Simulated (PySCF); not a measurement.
# At⁺: excitation energy

At⁺ [Xe] 4f14 5d10 6s2 6p4 (3P) → At⁺ [Xe] 4f14 5d10 6s1 6p4 6d1 (high-spin determinant), as a difference of total energies. All numbers are calculated (PySCF 2.14, a scalar-relativistic core potential, in aug-cc-pwCVDZ-PP with ECP60MDF). Correlated levels: valence and next inner shell: nothing frozen outside the core potential. The calculations carry no spin-orbit coupling.

```
                                method  excitation energy (cm⁻¹)
                                   UHF                    182330
    MP2 (valence and next inner shell)                    191300
SCS-MP2 (valence and next inner shell)                    189790
   CCSD (valence and next inner shell)                    184130
CCSD(T) (valence and next inner shell)                    180000
```

Spin-orbit coupling is strong in these open shells (close to jj coupling). The scalar numbers leave it out and a first-order estimate fails, so it can dominate the gap to the real levels.

The upper state lies above the first ionisation limit, where it may autoionise and the basis confines it.

The promoted electron is Rydberg-like, and one or two diffuse shells describe it only roughly, which tends to raise the upper state.

The coupled-cluster amplitudes are large for the upper state (T1 above 0.03 or a double amplitude above 0.15), so a single reference is strained.

One determinant can mix LS terms or lose the atom's symmetry, so its energy needn't be that of a pure term.
